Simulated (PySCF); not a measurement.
**Inner-shell spinors of the heavy atoms in Mo(CS)(CO)5 (SMILES [O+]#[C-]->[Mo](<-[C-]#[O+])(<-[C-]#[O+])(<-[C-]#[O+])(<-[C-]#[O+])<-[C-]#[S+])**

Bonds: Mo1-C2 2.002 Å, Mo1-C4 2.086 Å, Mo1-C6 2.056 Å, Mo1-C8 2.056 Å, Mo1-C10 2.056 Å, Mo1-C12 2.056 Å, C2-S3 1.548 Å, C4-O5 1.140 Å, C6-O7 1.141 Å, C8-O9 1.141 Å, C10-O11 1.141 Å, C12-O13 1.141 Å.

Calculated values (PySCF integrals, density fitting): core levels, PBE0/pcSseg-1 (x2c-TZVPall-2c with s functions decontracted on Mo, pcSseg-1 with s functions decontracted on S), no solvent, Gaussian nuclear model, structure from PBE0-D3(BJ)/def2-SVP.

Spinor energies are not binding energies: they lack relaxation and carry the functional's self-interaction error, while the splittings of deep shells compare well with spectra.

Problem. List the spinor energies −ε of Mo1 between 25 eV and 9 keV with their spin–orbit splittings (two-component X2C with spin–orbit coupling (screened-nuclear two-electron part)).

Solution. 
```tsv
shell	−ε (eV)	splitting (eV)
2s	2827.2	
2p1/2	2598.6	106.36
2p3/2	2492.2	
3s	490.7	
3p1/2	403.4	17.76
3p3/2	385.7	
3d3/2	231.54	3.29
3d5/2	228.25	
4s	69.62	
4p1/2	44.27	2.50
4p3/2	41.77
```

Run time: the PySCF run behind this (13 atoms in its input) took 17 min of wall time on one thread of Arm Neoverse V2, with a peak memory of 2.3 GiB. The host was shared with other jobs, which can slow a run.
